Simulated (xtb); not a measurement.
Cl3OTa, charge +1, doublet, at a GFN2-xTB geometry of the parent state (such geometries of metal compounds can be far from the true shape) (a state made from the parent by changing its charge; the spin is typed, not shown lowest).

Input for xtb:
```
$ xtb mol.xyz --gfn 1 --chrg 1 --uhf 1 --json

# file mol.xyz
5

Ta     0.15665099     0.08849969    -0.15002696
O      1.28874592     0.72807464    -1.23425093
Cl     1.08693711    -0.91589593     1.59030402
Cl    -1.17072286    -1.42716546    -1.06863054
Cl    -1.19536069     1.62040996     0.70338389
```

Q: Give the total energy at the level xtb 6.7.1 with GFN1-xTB.

A: -19.0386 Eh

Q: What partial charges in atom order does GFN1-xTB give?

A: Ta1 1.60, O2 -0.57, Cl3 -0.01, Cl4 -0.01, Cl5 -0.01
